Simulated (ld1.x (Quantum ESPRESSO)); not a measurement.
## americium, TM: configuration errors across variants

americium (Am), norm-conserving Troullier–Martins (Kleinman–Bylander form), made with ld1.x (Quantum ESPRESSO) 7.5 (PBE, scalar-relativistic). Core [Rn] 5f6, reference 6d1 7s1 7p0 (charge +1). Waves: 7p (bound, empty): rc 4.20 bohr; 6d (bound): rc 2.15 bohr; 7s (bound): rc 3.25 bohr. Local part: the s channel. Core correction: Bessel-smoothed model core inside 1.50 bohr.

All-electron excitation energies from the reference (eV): (1) 6d1 7s2 7p0 -7.032; (2) 6d1 7s0 7p0 12.643; (3) 6d1 7s1.5 7p0 -4.178; (4) 6d1 7s0 7p1 4.357; (5) 6d1.5 7s1.5 7p0 -5.842; (6) 6d1 7s0 7p2 0.110; (7) 6d2 7s1 7p0 -4.622.

A true bound ghost makes a file unfit for plane-wave use even where its test errors are small: the radial tests pick states by their node count and pass the ghost by.

Errors AE − PS in meV (a dash: test not solved or not reliable):

```csv
change,(1),(2),(3),(4),(5),(6),(7),bound ghosts
base,-10,-50,-2.6,-28,-27,-30,-56,none
wave 7s (bound): rc 3.25 bohr becomes 7s (bound): rc 2.20 bohr,+9.9,-71,+3.5,-52,-3.1,-57,-31,s (extra level of the local part)
wave 7s (bound): rc 3.25 bohr becomes 7s (bound): rc 2.60 bohr,-7.1,-52,-1.7,-31,-23,-35,-48,none
wave 7s (bound): rc 3.25 bohr becomes 7s (bound): rc 3.22 bohr,-10,-50,-2.6,-28,-27,-30,-56,none
wave 7s (bound): rc 3.25 bohr becomes 7s (bound): rc 3.72 bohr,-9.2,-54,-2.4,-32,-25,-34,-52,none
wave 7s (bound): rc 3.25 bohr becomes 7s (bound): rc 4.70 bohr,-4.9,-94,-2.5,-64,-13,-66,-23,none
```

Question: Give the same row for: wave 7s (bound): rc 3.25 bohr becomes 7s (bound): rc 4.22 bohr.

Answer: -6.7, -69, -2.2, -45, -20, -48, -39; bound ghosts: none.

Run times: 7 timed runs behind this took 2.4 to 2.5 s of wall time each (median 2.4 s), on one thread (processor not recorded).
